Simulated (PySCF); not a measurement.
## Trend along the halogens: MBe cations

PBE0 with double-zeta basis sets in PySCF, for the lowest determinant that a PBE0 search found; no spin–orbit coupling. De refers to high-spin ground-configuration atoms (the charge goes to the atom of lower measured ionisation energy or higher electron affinity, which is not always the lowest computed limit). A positive dipole points towards Be; it is taken about the centre of mass and depends on that origin.

```csv
M,basis,charged atom,state (unpaired electrons),Re (Å),ωe (cm⁻¹),De (eV),μ (D)
F,cc-pVDZ,Be+,singlet (closed shell),1.364,1377,5.54,7.92
Cl,def2-SVP,Be+,singlet (closed shell),1.757,959,4.23,8.32
Br,x2c-SVPall,Be+,singlet (closed shell),1.887,832,3.83,8.67
I,x2c-SVPall,Be+,singlet (closed shell),2.095,730,3.43,8.45
At,def2-SVPD,At+,singlet (closed shell),2.182,677,n/a,8.15
```

The shortest bond is that of BeF⁺ (1.364 Å), the longest that of BeAt⁺ (2.182 Å).

The rows differ in basis set, which adds steps of its own.

Relativity is treated differently too: F no relativity; Cl no relativity; Br spin-free X2C; I spin-free X2C; At scalar-relativistic core potentials.

De is n/a where a free atom or ion gave no sound limit at this level.

Down a group bonds as a rule get longer and wavenumbers fall, partly through the reduced mass; this series shows no clear exception.

These are scalar-relativistic numbers at best; spin–orbit coupling would shift them, the dissociation energy most. For an ion De counts to the pair picked by the measured ionisation energies or electron affinities, which need not be the lowest pair at this level.
